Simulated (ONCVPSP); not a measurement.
Pseudopotential generation for As (Z = 33): ONCV, LDA (Perdew-Wang 92), fully relativistic.

```json
{
 "Element": "As (Z = 33)",
 "Generator": "ONCVPSP 4.0.1",
 "Type": "optimised norm-conserving Vanderbilt (ONCV)",
 "Functional": "LDA (Perdew-Wang 92)",
 "Relativity": "fully relativistic",
 "Frozen core": "[Ar] 3d10",
 "Valence charge": "5",
 "Reference configuration": "4s1.75 4p3.25",
 "Partial waves": "4s: rc 1.30 bohr, ncon 4, nbas 7, qcut 4 1/bohr, 3 projectors, debl 1.9 Ha; 4p: rc 1.40 bohr, ncon 4, nbas 7, qcut 4.7 1/bohr, 2 projectors, debl 1.7 Ha; d scattering state at 0.03 Ha: rc 1.40 bohr, ncon 4, nbas 8, qcut 7.3 1/bohr, 2 projectors, debl 1.3 Ha",
 "Local potential": "polynomial inside 0.85 bohr (lpopt 5, dvloc0 -1 Ha)",
 "Core correction": "Teter function, fcfact 2.75, rcfact 1.1"
}
```

Open shells are filled in proportion to 2j + 1.

All-electron outer shells of the reference configuration (LDA (PZ), scalar-relativistic, ld1.x):

```
shell  level (eV)  outermost node (bohr)  outermost maximum (bohr)
   3p     -133.84                   0.22                      0.52
   3d      -41.31                      –                      0.47
   4s      -14.93                   0.73                      1.59
   4p       -5.51                   0.78                      1.97
```

Question: Is a potential produced?

Answer: No. ONCVPSP 4.0.1 stopped with "ERROR pspot: first pseudo wave function has node, program will stop": the optimised pseudo-wave of the first projector has a node, so the radial equation cannot be inverted for a potential. It happened in the d channel.

Time and hardware: the ONCVPSP run behind this lasted 1.3 s of wall time on one thread (processor not recorded).
